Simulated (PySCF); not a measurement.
PySCF input file for C4H7, SMILES CC(=C)[CH2] (connectivity only; charge and spin as stated), charge +1, multiplicity 1, ωB97X/def2-TZVP. Geometry optimised at B3LYP-D3(BJ)/def2-SVP. The multiplicity is an assumed one; other spin states were not compared. The isomer is the one that the SMILES or the coordinates give; other isomers of the formula were not compared.

```python
import numpy as np
from pyscf import gto, scf, dft, lo
from pyscf.data import radii
from pyscf.prop.polarizability import rks as pol

mol = gto.M(
    atom='''
    C    -0.80004518    0.00143243   -1.17082406
    C    -0.04524677   -0.00072531   -0.00000001
    C    -0.80004519    0.00143244    1.17082406
    C     1.45990665   -0.00002037    0.00000000
    H    -0.32417059    0.03152871   -2.15873269
    H    -1.89527475   -0.01985614   -1.14470993
    H    -0.32417058    0.03152870    2.15873269
    H    -1.89527474   -0.01985614    1.14470993
    H     1.85882566    0.50068353   -0.89282317
    H     1.83382233   -1.03742732   -0.00000000
    H     1.85882567    0.50068353    0.89282317
    ''',
    basis='def2-TZVP',
    charge=1,
    spin=0,
    symmetry=True,
    max_memory=1600,
    verbose=4,
)
mf = dft.RKS(mol, xc='wb97x').density_fit(auxbasis='def2-universal-jkfit')
mf.grids.level = 3
mf.conv_tol = 1e-10
mf.max_cycle = 100
mf.kernel()
mf.analyze()

# [left out here: the lines that compute and print the populations, bond orders and multipoles]
```

Log of the run:

```
[...]
MO #86 (A" #35), energy= 1.7175422467711 occ= 0
MO #87 (A' #52), energy= 1.76064732529996 occ= 0
MO #88 (A" #36), energy= 1.83072216252729 occ= 0
MO #89 (A' #53), energy= 1.83829251281721 occ= 0
MO #90 (A' #54), energy= 1.85130795709129 occ= 0
MO #91 (A" #37), energy= 1.86362014497841 occ= 0
MO #92 (A" #38), energy= 1.91453994356397 occ= 0
MO #93 (A" #39), energy= 1.97480952012928 occ= 0
MO #94 (A' #55), energy= 2.01837623577957 occ= 0
MO #95 (A' #56), energy= 2.06434630543489 occ= 0
MO #96 (A' #57), energy= 2.11312016939529 occ= 0
MO #97 (A' #58), energy= 2.18643328748281 occ= 0
MO #98 (A" #40), energy= 2.21077781151125 occ= 0
MO #99 (A" #41), energy= 2.22114420447783 occ= 0
MO #100 (A' #59), energy= 2.28373280587646 occ= 0
MO #101 (A" #42), energy= 2.3137251430127 occ= 0
MO #102 (A' #60), energy= 2.31985466819082 occ= 0
MO #103 (A" #43), energy= 2.35301803403062 occ= 0
MO #104 (A' #61), energy= 2.36969224100923 occ= 0
MO #105 (A' #62), energy= 2.40554301680347 occ= 0
MO #106 (A" #44), energy= 2.46338239842374 occ= 0
MO #107 (A' #63), energy= 2.47003100692087 occ= 0
MO #108 (A" #45), energy= 2.49071208237566 occ= 0
MO #109 (A' #64), energy= 2.49677717213741 occ= 0
MO #110 (A' #65), energy= 2.52987674477939 occ= 0
MO #111 (A" #46), energy= 2.53451082939235 occ= 0
MO #112 (A' #66), energy= 2.63386734538462 occ= 0
MO #113 (A" #47), energy= 2.64286105637384 occ= 0
MO #114 (A' #67), energy= 2.70664976020613 occ= 0
MO #115 (A' #68), energy= 2.73941046860091 occ= 0
MO #116 (A" #48), energy= 2.7784553185735 occ= 0
MO #117 (A' #69), energy= 2.78274064398785 occ= 0
MO #118 (A" #49), energy= 2.81254673004755 occ= 0
MO #119 (A' #70), energy= 2.86826719803422 occ= 0
MO #120 (A' #71), energy= 2.88714244575782 occ= 0
MO #121 (A" #50), energy= 2.90310541481393 occ= 0
MO #122 (A' #72), energy= 2.93479244572672 occ= 0
MO #123 (A" #51), energy= 2.968893463837 occ= 0
MO #124 (A' #73), energy= 2.98168027096581 occ= 0
MO #125 (A" #52), energy= 3.00905286480215 occ= 0
MO #126 (A' #74), energy= 3.06496062445167 occ= 0
MO #127 (A" #53), energy= 3.08713146413898 occ= 0
MO #128 (A' #75), energy= 3.09298317238765 occ= 0
MO #129 (A" #54), energy= 3.11555051060305 occ= 0
MO #130 (A" #55), energy= 3.12001081830351 occ= 0
MO #131 (A' #76), energy= 3.13237940553798 occ= 0
MO #132 (A' #77), energy= 3.16970782409848 occ= 0
MO #133 (A" #56), energy= 3.17978361999899 occ= 0
MO #134 (A" #57), energy= 3.21581082202859 occ= 0
MO #135 (A' #78), energy= 3.27020650914495 occ= 0
MO #136 (A' #79), energy= 3.30739819665354 occ= 0
MO #137 (A" #58), energy= 3.31055401343736 occ= 0
MO #138 (A" #59), energy= 3.32262338689779 occ= 0
MO #139 (A" #60), energy= 3.40704557228631 occ= 0
MO #140 (A' #80), energy= 3.48316966022027 occ= 0
MO #141 (A' #81), energy= 3.55122043536807 occ= 0
MO #142 (A' #82), energy= 3.60337988444456 occ= 0
MO #143 (A" #61), energy= 3.6210979765842 occ= 0
MO #144 (A' #83), energy= 3.66991198898901 occ= 0
MO #145 (A" #62), energy= 3.69982432886711 occ= 0
MO #146 (A" #63), energy= 3.85576244923924 occ= 0
MO #147 (A' #84), energy= 3.89884469412414 occ= 0
MO #148 (A' #85), energy= 3.9441132945081 occ= 0
MO #149 (A' #86), energy= 3.99773658883626 occ= 0
MO #150 (A" #64), energy= 4.01844052009745 occ= 0
MO #151 (A' #87), energy= 4.10471624159129 occ= 0
MO #152 (A" #65), energy= 4.11064828064131 occ= 0
MO #153 (A' #88), energy= 4.16313471334507 occ= 0
MO #154 (A" #66), energy= 4.30442929249123 occ= 0
MO #155 (A' #89), energy= 4.34446810859452 occ= 0
MO #156 (A' #90), energy= 4.39576605627087 occ= 0
MO #157 (A' #91), energy= 4.56327183393724 occ= 0
MO #158 (A" #67), energy= 4.59546763253584 occ= 0
MO #159 (A" #68), energy= 4.62264194079851 occ= 0
MO #160 (A' #92), energy= 4.63039342807947 occ= 0
MO #161 (A" #69), energy= 4.9960272757547 occ= 0
MO #162 (A' #93), energy= 5.00487170446683 occ= 0
MO #163 (A' #94), energy= 21.8436567148051 occ= 0
MO #164 (A" #70), energy= 22.0921332396439 occ= 0
MO #165 (A' #95), energy= 22.2036371015167 occ= 0
MO #166 (A' #96), energy= 22.6710669195898 occ= 0
 ** Mulliken pop on meta-lowdin orthogonal AOs  **
 ** Mulliken pop  **
pop of  0 C 1s            1.99992
pop of  0 C 2s            1.08871
pop of  0 C 3s            0.00408
pop of  0 C 4s            0.00087
pop of  0 C 5s            0.00008
pop of  0 C 2px           1.15825
pop of  0 C 2py           0.53883
pop of  0 C 2pz           1.12734
pop of  0 C 3px           0.00562
pop of  0 C 3py           0.00040
pop of  0 C 3pz           0.00672
pop of  0 C 4px           0.00069
pop of  0 C 4py           0.00005
pop of  0 C 4pz           0.00075
pop of  0 C 3dxy          0.00006
pop of  0 C 3dyz          0.00152
pop of  0 C 3dz^2         0.00203
pop of  0 C 3dxz          0.00291
pop of  0 C 3dx2-y2       0.00232
pop of  0 C 4dxy          0.00006
pop of  0 C 4dyz          0.00002
pop of  0 C 4dz^2         0.00041
pop of  0 C 4dxz          0.00022
pop of  0 C 4dx2-y2       0.00020
pop of  0 C 4f-3          0.00004
pop of  0 C 4f-2          0.00000
pop of  0 C 4f-1          0.00013
pop of  0 C 4f+0          0.00036
pop of  0 C 4f+1          0.00109
pop of  0 C 4f+2          0.00020
pop of  0 C 4f+3          0.00055
pop of  1 C 1s            1.99991
pop of  1 C 2s            0.94579
pop of  1 C 3s            0.00381
pop of  1 C 4s            0.00020
pop of  1 C 5s            0.00011
pop of  1 C 2px           1.04479
pop of  1 C 2py           0.94633
pop of  1 C 2pz           0.99750
pop of  1 C 3px           0.00344
pop of  1 C 3py           0.00093
pop of  1 C 3pz           0.00551
pop of  1 C 4px           0.00010
pop of  1 C 4py           0.00018
pop of  1 C 4pz           0.00050
pop of  1 C 3dxy          0.00207
pop of  1 C 3dyz          0.00004
pop of  1 C 3dz^2         0.00113
pop of  1 C 3dxz          0.00216
pop of  1 C 3dx2-y2       0.00149
pop of  1 C 4dxy          0.00006
pop of  1 C 4dyz          0.00001
pop of  1 C 4dz^2         0.00051
pop of  1 C 4dxz          0.00045
pop of  1 C 4dx2-y2       0.00023
pop of  1 C 4f-3          0.00034
pop of  1 C 4f-2          0.00001
pop of  1 C 4f-1          0.00016
pop of  1 C 4f+0          0.00024
pop of  1 C 4f+1          0.00113
pop of  1 C 4f+2          0.00031
pop of  1 C 4f+3          0.00052
pop of  2 C 1s            1.99992
pop of  2 C 2s            1.08871
pop of  2 C 3s            0.00408
pop of  2 C 4s            0.00087
pop of  2 C 5s            0.00008
pop of  2 C 2px           1.15825
pop of  2 C 2py           0.53883
pop of  2 C 2pz           1.12734
pop of  2 C 3px           0.00562
pop of  2 C 3py           0.00040
pop of  2 C 3pz           0.00672
pop of  2 C 4px           0.00069
pop of  2 C 4py           0.00005
pop of  2 C 4pz           0.00075
pop of  2 C 3dxy          0.00006
pop of  2 C 3dyz          0.00152
pop of  2 C 3dz^2         0.00203
pop of  2 C 3dxz          0.00291
pop of  2 C 3dx2-y2       0.00232
pop of  2 C 4dxy          0.00006
pop of  2 C 4dyz          0.00002
pop of  2 C 4dz^2         0.00041
pop of  2 C 4dxz          0.00022
pop of  2 C 4dx2-y2       0.00020
pop of  2 C 4f-3          0.00004
pop of  2 C 4f-2          0.00000
pop of  2 C 4f-1          0.00013
pop of  2 C 4f+0          0.00036
pop of  2 C 4f+1          0.00109
pop of  2 C 4f+2          0.00020
pop of  2 C 4f+3          0.00055
pop of  3 C 1s            1.99991
pop of  3 C 2s            1.01952
pop of  3 C 3s            0.00217
pop of  3 C 4s            0.00116
pop of  3 C 5s            0.00006
pop of  3 C 2px           0.97720
pop of  3 C 2py           1.16205
pop of  3 C 2pz           1.16876
pop of  3 C 3px           0.00495
pop of  3 C 3py           0.00217
pop of  3 C 3pz           0.00294
pop of  3 C 4px           0.00057
pop of  3 C 4py           0.00039
pop of  3 C 4pz           0.00040
pop of  3 C 3dxy          0.00011
pop of  3 C 3dyz          0.00128
pop of  3 C 3dz^2         0.00186
pop of  3 C 3dxz          0.00028
pop of  3 C 3dx2-y2       0.00230
pop of  3 C 4dxy          0.00024
pop of  3 C 4dyz          0.00007
pop of  3 C 4dz^2         0.00007
pop of  3 C 4dxz          0.00071
pop of  3 C 4dx2-y2       0.00004
pop of  3 C 4f-3          0.00012
pop of  3 C 4f-2          0.00002
pop of  3 C 4f-1          0.00089
pop of  3 C 4f+0          0.00002
pop of  3 C 4f+1          0.00038
pop of  3 C 4f+2          0.00003
pop of  3 C 4f+3          0.00059
pop of  4 H 1s            0.79720
pop of  4 H 2s            0.00847
pop of  4 H 3s            0.00390
pop of  4 H 2px           0.00022
pop of  4 H 2py           0.00001
pop of  4 H 2pz           0.00098
pop of  5 H 1s            0.80620
pop of  5 H 2s            0.00799
pop of  5 H 3s            0.00365
pop of  5 H 2px           0.00114
pop of  5 H 2py           0.00006
pop of  5 H 2pz           0.00008
pop of  6 H 1s            0.79720
pop of  6 H 2s            0.00847
pop of  6 H 3s            0.00390
pop of  6 H 2px           0.00022
pop of  6 H 2py           0.00001
pop of  6 H 2pz           0.00098
pop of  7 H 1s            0.80620
pop of  7 H 2s            0.00799
pop of  7 H 3s            0.00365
pop of  7 H 2px           0.00114
pop of  7 H 2py           0.00006
pop of  7 H 2pz           0.00008
pop of  8 H 1s            0.84169
pop of  8 H 2s            0.00503
pop of  8 H 3s            0.00257
pop of  8 H 2px           0.00030
pop of  8 H 2py           0.00017
pop of  8 H 2pz           0.00044
pop of  9 H 1s            0.83095
pop of  9 H 2s            0.00526
pop of  9 H 3s            0.00265
pop of  9 H 2px           0.00026
pop of  9 H 2py           0.00064
pop of  9 H 2pz           0.00001
pop of  10 H 1s           0.84169
pop of  10 H 2s           0.00503
pop of  10 H 3s           0.00257
pop of  10 H 2px          0.00030
pop of  10 H 2py          0.00017
pop of  10 H 2pz          0.00044
 [note: PySCF takes these on meta-Lowdin orbitals]
 ** Mulliken atomic charges  **
charge of    0C =      0.05557
charge of    1C =      0.04004
charge of    2C =      0.05557
charge of    3C =     -0.35122
charge of    4H =      0.18923
charge of    5H =      0.18088
charge of    6H =      0.18923
charge of    7H =      0.18088
charge of    8H =      0.14980
charge of    9H =      0.16023
charge of   10H =      0.14980

WARN: System has nonzero charge 1; the dipole moment is origin-dependent.
Location of origin: [0. 0. 0.]

Dipole moment(X, Y, Z, Debye): -2.29016, -0.04290,  0.00000
Mulliken charges [-0.0309 -0.0143 -0.0309 -0.3656  0.2326  0.2231  0.2326  0.2231  0.17
  0.1904  0.17  ] spin [0. 0. 0. 0. 0. 0. 0. 0. 0. 0. 0.]
lowdin charges [ 0.171  -0.2297  0.171  -0.2267  0.1662  0.1637  0.1662  0.1637  0.1489
  0.1568  0.1489] spin [0. 0. 0. 0. 0. 0. 0. 0. 0. 0. 0.]
meta_lowdin charges [ 0.0556  0.04    0.0556 -0.3512  0.1892  0.1809  0.1892  0.1809  0.1498
  0.1602  0.1498] spin [0. 0. 0. 0. 0. 0. 0. 0. 0. 0. 0.]
IAO charges [-0.0034  0.0214 -0.0034 -0.4386  0.223   0.2131  0.223   0.2131  0.1803
  0.191   0.1803] spin [0. 0. 0. 0. 0. 0. 0. 0. 0. 0. 0.]
bond order C1-C2: Mayer 1.405, Wiberg (Lowdin) 1.648
bond order C1-C3: Mayer 0.298, Wiberg (Lowdin) 0.508
bond order C2-C3: Mayer 1.405, Wiberg (Lowdin) 1.648
bond order C1-C4: Mayer 0.004, Wiberg (Lowdin) 0.175
bond order C2-C4: Mayer 0.928, Wiberg (Lowdin) 1.234
bond order C3-C4: Mayer 0.004, Wiberg (Lowdin) 0.175
bond order C1-H5: Mayer 0.939, Wiberg (Lowdin) 0.883
bond order C1-H6: Mayer 0.946, Wiberg (Lowdin) 0.878
bond order C3-H7: Mayer 0.939, Wiberg (Lowdin) 0.883
bond order C3-H8: Mayer 0.946, Wiberg (Lowdin) 0.878
bond order C4-H9: Mayer 0.971, Wiberg (Lowdin) 0.882
bond order C4-H10: Mayer 0.937, Wiberg (Lowdin) 0.875
bond order C4-H11: Mayer 0.971, Wiberg (Lowdin) 0.882
dipole / D [-2.2902 -0.0429  0.    ] traceless quadrupole (Buckingham) / D A [[  3.2626  -0.0162   0.    ]
 [ -0.0162 -10.2185  -0.    ]
 [  0.      -0.       6.9559]]
ESP charges [-0.0881  0.2892 -0.0881 -0.5697  0.2298  0.1961  0.2298  0.1961  0.1995
  0.2059  0.1995]
Isotropic polarizability 44.8997352638
Polarizability anisotropy 27.5125948408
```

The calculation finished and met its thresholds.
